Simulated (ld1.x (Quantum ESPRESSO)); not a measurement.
## Pseudopotential generation for samarium (Sm): PAW, LDA (PZ), scalar-relativistic.

```json
{"Element": "samarium", "Generator": "ld1.x (Quantum ESPRESSO) 7.5", "Type": "PAW", "Functional": "LDA (PZ)", "Relativity": "scalar-relativistic", "Frozen core": "[Xe]", "Valence charge": "8", "Reference configuration": "4f6 5d0 6s1.75 6p0.25", "Partial waves": "6s (bound): rcut 3.55, rcutus 4.00 bohr; 6s channel at 0.05 Ry: rcut 3.55, rcutus 4.00 bohr; 6p (bound): rcut 3.35, rcutus 4.35 bohr; 6p channel at 0.55 Ry: rcut 3.35, rcutus 4.35 bohr; 5d (bound, empty): rcut 2.90, rcutus 3.60 bohr; 5d channel at 3.5 Ry: rcut 2.90, rcutus 3.60 bohr; 4f (bound): rcut 1.10, rcutus 1.45 bohr; 4f channel at 0.15 Ry: rcut 1.10, rcutus 1.45 bohr", "Local potential": "all-electron potential smoothed inside 1.30 bohr (lloc = -1)", "Core correction": "Bessel-smoothed model core inside 0.80 bohr", "Augmentation charge": "BESSEL, radius 1.00 bohr"}
```

All-electron outer shells of the reference configuration (LDA (PZ), scalar-relativistic, ld1.x):

| shell | level (eV) | outermost node (bohr) | outermost maximum (bohr) |
| --- | --- | --- | --- |
| 5s | -43.73 | 0.69 | 1.27 |
| 5p | -23.66 | 0.74 | 1.43 |
| 6s | -3.93 | 1.70 | 3.57 |
| 4f | -3.00 | – | 0.61 |
| 5d | -2.10 | 0.84 | 2.19 |
| 6p | -1.42 | 2.05 | 4.94 |

Q: Does the generator finish with these settings?

A: No. ld1.x (Quantum ESPRESSO) 7.5 stopped with "new_paw_hamiltonian: negative rho": the pseudo-density turned negative during the self-consistent test, most likely because a state had been found with a wrong node count and its wave set to zero before. Before that it printed "Warning: n=1, l=0 expected 0 nodes, found 1".

The run behind this lasted 0.61 s of wall time on one thread (processor not recorded).
